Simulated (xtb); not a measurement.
xtb input (GFN2-xTB):

```bash
xtb mol.xyz --gfn 2 --sp --chrg 1 --uhf 0
```
mol.xyz:
```
3

Ga     0.30374815     0.11982264     0.09043944
F     -0.68066706     0.93279515    -1.13588949
F     -0.36557658    -1.34551759     0.82437587
```

Output:

```
-----------------------------------------------------------
     |                   =====================                   |
     |                           x T B                           |
     |                   =====================                   |
     |                         S. Grimme                         |
     |          Mulliken Center for Theoretical Chemistry        |
     |                    University of Bonn                     |
      -----------------------------------------------------------

   xtb is free software: you can redistribute it and/or modify it under
   the terms of the GNU Lesser General Public License as published by
   the Free Software Foundation, either version 3 of the License, or
   (at your option) any later version.

   xtb is distributed in the hope that it will be useful,
   but WITHOUT ANY WARRANTY; without even the implied warranty of
   MERCHANTABILITY or FITNESS FOR A PARTICULAR PURPOSE.  See the
   GNU Lesser General Public License for more details.

   Cite this work as:
   * C. Bannwarth, E. Caldeweyher, S. Ehlert, A. Hansen, P. Pracht,
     J. Seibert, S. Spicher, S. Grimme, WIREs Comput. Mol. Sci., 2020, 11,
     e01493. DOI: 10.1002/wcms.1493

   for GFN2-xTB:
   * C. Bannwarth, S. Ehlert and S. Grimme., J. Chem. Theory Comput., 2019,
     15, 1652-1671. DOI: 10.1021/acs.jctc.8b01176
   for GFN1-xTB:
   * S. Grimme, C. Bannwarth, P. Shushkov, J. Chem. Theory Comput., 2017,
     13, 1989-2009. DOI: 10.1021/acs.jctc.7b00118
   for GFN0-xTB:
   * P. Pracht, E. Caldeweyher, S. Ehlert, S. Grimme, ChemRxiv, 2019, preprint.
     DOI: 10.26434/chemrxiv.8326202.v1
   for GFN-FF:
   * S. Spicher and S. Grimme, Angew. Chem. Int. Ed., 2020, 59, 15665-15673.
     DOI: 10.1002/anie.202004239

   for ALPB and GBSA implicit solvation:
   * S. Ehlert, M. Stahn, S. Spicher, S. Grimme, J. Chem. Theory Comput.,
     2021, 17, 4250-4261. DOI: 10.1021/acs.jctc.1c00471

   for ddCOSMO and CPCM-X implicit solvation:
   * M. Stahn, S. Ehlert, S. Grimme, J. Phys. Chem. A,
     2023, XX, XXXX-XXXX. DOI: 10.1021/acs.jpca.3c04382

   for DFT-D4:
   * E. Caldeweyher, C. Bannwarth and S. Grimme, J. Chem. Phys., 2017,
     147, 034112. DOI: 10.1063/1.4993215
   * E. Caldeweyher, S. Ehlert, A. Hansen, H. Neugebauer, S. Spicher,
     C. Bannwarth and S. Grimme, J. Chem. Phys., 2019, 150, 154122.
     DOI: 10.1063/1.5090222
   * E. Caldeweyher, J.-M. Mewes, S. Ehlert and S. Grimme, Phys. Chem. Chem. Phys.
     2020, 22, 8499-8512. DOI: 10.1039/D0CP00502A

   for sTDA-xTB:
   * S. Grimme and C. Bannwarth, J. Chem. Phys., 2016, 145, 054103.
     DOI: 10.1063/1.4959605

   in the mass-spec context:
   * V. Asgeirsson, C. Bauer and S. Grimme, Chem. Sci., 2017, 8, 4879.
[...]
         7        2.0000           -0.8359511             -22.7474
         8        2.0000           -0.8306084             -22.6020 (HOMO)
         9                         -0.7639160             -20.7872 (LUMO)
        10                         -0.4550881             -12.3836
        11                         -0.3922095             -10.6726
        12                         -0.3605534              -9.8112
        13                         -0.3011650              -8.1951
       ...                                ...                  ...
        17                          0.5878164              15.9953
      -------------------------------------------------------------
                  HL-Gap            0.0666924 Eh            1.8148 eV
             Fermi-level           -0.7972622 Eh          -21.6946 eV

 SCC (total)                   0 d,  0 h,  0 min,  0.002 sec
 SCC setup                      ...        0 min,  0.000 sec (  3.769%)
 Dispersion                     ...        0 min,  0.000 sec (  0.965%)
 classical contributions        ...        0 min,  0.000 sec (  1.111%)
 integral evaluation            ...        0 min,  0.000 sec ( 17.626%)
 iterations                     ...        0 min,  0.001 sec ( 53.999%)
 molecular gradient             ...        0 min,  0.000 sec ( 17.646%)
 printout                       ...        0 min,  0.000 sec (  4.561%)

         :::::::::::::::::::::::::::::::::::::::::::::::::::::
         ::                     SUMMARY                     ::
         :::::::::::::::::::::::::::::::::::::::::::::::::::::
         :: total energy             -10.161331240722 Eh    ::
         :: gradient norm              0.015364574125 Eh/a0 ::
         :: HOMO-LUMO gap              1.814791877420 eV    ::
         ::.................................................::
         :: SCC energy               -10.166759192028 Eh    ::
         :: -> isotropic ES            0.187685173358 Eh    ::
         :: -> anisotropic ES          0.001837109985 Eh    ::
         :: -> anisotropic XC         -0.000948652377 Eh    ::
         :: -> dispersion             -0.000653653345 Eh    ::
         :: repulsion energy           0.005427951306 Eh    ::
         :: add. restraining           0.000000000000 Eh    ::
         :: total charge               1.000000000000 e     ::
         :::::::::::::::::::::::::::::::::::::::::::::::::::::

           -------------------------------------------------
          |                Property Printout                |
           -------------------------------------------------

    * Orbital Energies and Occupations

         #    Occupation            Energy/Eh            Energy/eV
      -------------------------------------------------------------
         1        2.0000           -1.1400091             -31.0212
         2        2.0000           -1.1334854             -30.8437
         3        2.0000           -0.9125934             -24.8329
         4        2.0000           -0.8400181             -22.8581
         5        2.0000           -0.8391311             -22.8339
         6        2.0000           -0.8371095             -22.7789
         7        2.0000           -0.8359511             -22.7474
         8        2.0000           -0.8306084             -22.6020 (HOMO)
         9                         -0.7639160             -20.7872 (LUMO)
        10                         -0.4550881             -12.3836
        11                         -0.3922095             -10.6726
        12                         -0.3605534              -9.8112
        13                         -0.3011650              -8.1951
        14                         -0.2622328              -7.1357
        15                         -0.2555163              -6.9530
Note: The following floating-point exceptions are signalling: IEEE_DENORMAL
normal termination of xtb
        16                          0.1544942               4.2040
        17                          0.5878164              15.9953
      -------------------------------------------------------------
                  HL-Gap            0.0666924 Eh            1.8148 eV
             Fermi-level           -0.7972622 Eh          -21.6946 eV

     #   Z          covCN         q      C6AA      α(0)
     1  31 Ga       1.384     0.883   231.675    36.285
     2   9 F        0.692     0.058     8.894     3.521
     3   9 F        0.692     0.058     8.894     3.521

 Mol. C6AA /au·bohr⁶  :        417.149825
 Mol. C8AA /au·bohr⁸  :      33227.603994
 Mol. α(0) /au        :         43.327356

Wiberg/Mayer (AO) data.
largest (>0.10) Wiberg bond orders for each atom

 ---------------------------------------------------------------------------
     #   Z sym  total        # sym  WBO       # sym  WBO       # sym  WBO
 ---------------------------------------------------------------------------
     1  31 Ga   2.383 --     3 F    1.191     2 F    1.191
     2   9 F    1.550 --     1 Ga   1.191     3 F    0.359
     3   9 F    1.550 --     1 Ga   1.191     2 F    0.359
 ---------------------------------------------------------------------------

Topologies differ in total number of bonds
Writing topology from bond orders to xtbtopo.mol

molecular dipole:
                 x           y           z       tot (Debye)
 q only:        0.392       0.154       0.117
   full:        1.183       0.467       0.352       3.355
molecular quadrupole (traceless):
                xx          xy          yy          xz          yz          zz
 q only:       -0.105       0.127       0.178       0.278      -0.627      -0.073
  q+dip:        0.942       0.624      -0.424       0.462       0.221      -0.518
   full:        1.760       0.593      -1.174      -0.095       2.167      -0.586

           -------------------------------------------------
          | TOTAL ENERGY              -10.161331240722 Eh   |
          | GRADIENT NORM               0.015364574125 Eh/α |
          | HOMO-LUMO GAP               1.814791877420 eV   |
           -------------------------------------------------

------------------------------------------------------------------------
------------------------------------------------------------------------
 total:
 SCF:
```
